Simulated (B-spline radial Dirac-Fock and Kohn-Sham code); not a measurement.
# Core and valence levels of Lr⁶⁺

System: the Lr⁶⁺ ion, configuration 1s2 2s2 2p6 3s2 3p6 3d10 4s2 4p6 4d10 4f14 5s2 5p6 5d10 5f11 6s2 6p6; nuclear rms radius 5.9465 fm (A = 266).

Input file task.json (cfg lists n, l and occupation; rrms is the nuclear radius in fm):

```json
{"items": [{
  "Z": 103,
  "q": 6,
  "cfg": [[1, 0, 2], [2, 0, 2], [2, 1, 6], [3, 0, 2], [3, 1, 6], [3, 2, 10], [4, 0, 2], [4, 1, 6], [4, 2, 10], [4, 3, 14], [5, 0, 2], [5, 1, 6], [5, 2, 10], [5, 3, 11], [6, 0, 2], [6, 1, 6]],
  "A": 266,
  "rrms": 5.9465,
  "do": ["binding"]
}]}
```

Command: `python xray_run.py task.json out`

Calculated with a radial B-spline solver, using multi-electron Dirac-Fock with separately optimised hole states, Breit and Lamb-shift corrections added in first order. No correlation. Energies are counted from the vacuum level. Subshells whose hole state is unreliable or did not converge are left out.

All terms are in eV, carry their sign (relaxation lowers the binding energy) and add up to the binding energy; ⟨r⟩ is the mean radius of the orbital in the initial state.

```
subshell  −ε (Koopmans)  relaxation    Breit      QED  binding energy  ⟨r⟩ (bohr)
       K       154273.6     -115.82  -718.69  -385.75        153053.4       0.011
      L1        30422.5      -68.64   -95.14   -69.02         30189.7       0.047
      L2        29443.5      -75.52  -158.05    -9.82         29200.1       0.037
      L3        22607.7      -66.60   -75.62    -9.91         22455.6       0.049
      M1         8108.5      -39.18   -19.82   -16.07          8033.5       0.123
      M2         7657.3      -41.15   -33.15    -2.78          7580.3       0.115
      M3         6023.0      -36.24   -14.84    -2.81          5969.1       0.136
      M4         5330.4      -40.45   -13.98     0.99          5277.0       0.117
      M5         5026.1      -38.95    -9.30     0.29          4978.1       0.123
      N1         2311.6      -18.76    -4.90    -4.44          2283.5       0.265
      N2         2099.1      -19.10    -8.31    -0.66          2071.1       0.262
      N3         1644.6      -16.52    -3.15    -0.71          1624.2       0.301
      N4         1312.5      -17.07    -2.59     0.30          1293.2       0.294
      N5         1232.9      -16.36    -1.41     0.12          1215.3       0.305
      O1          626.5       -7.45    -1.21    -1.20           616.6       0.539
      O2          534.9       -7.17    -2.01    -0.15           525.6       0.553
      O3          414.8       -5.71    -0.62    -0.16           408.3       0.632
      O4          278.4       -5.01    -0.39     0.09           273.1       0.684
      O5          260.1       -4.62    -0.13     0.05           255.4       0.711
    O6,7          104.2       -2.94     0.15     0.06           101.4       0.908
      P1          162.9       -1.24    -0.26    -0.27           161.1       1.142
      P2          130.0       -1.10    -0.39    -0.03           128.5       1.226
      P3          105.4       -0.66    -0.10    -0.02           104.6       1.423
```

For the deepest level, K (1s), the Breit terms make up -0.470 % of the binding energy, QED -0.252 % and orbital relaxation -0.076 %.

Spin-orbit splittings: 2p 6744.6 eV, 3p 1611.2 eV, 3d 298.8 eV, 4p 446.8 eV, 4d 77.91 eV, 5p 117.3 eV, 5d 17.65 eV.

Going to the tabulated ground configuration of the next ion removes an electron from O6,7 (5f), computed at 101.4 eV. NIST lists 96 ± 2 eV as the ionisation energy of this species (theoretical), -5.41 eV from the computed value. Where a p, d or f shell is open in either ion the computed value averages over both j values and all terms, while the table refers to the lowest levels; that difference holds spin-orbit splitting (largest in heavy or highly charged ions), term energies where several electrons share open shells, and correlation, and it can reach 10 % or more.
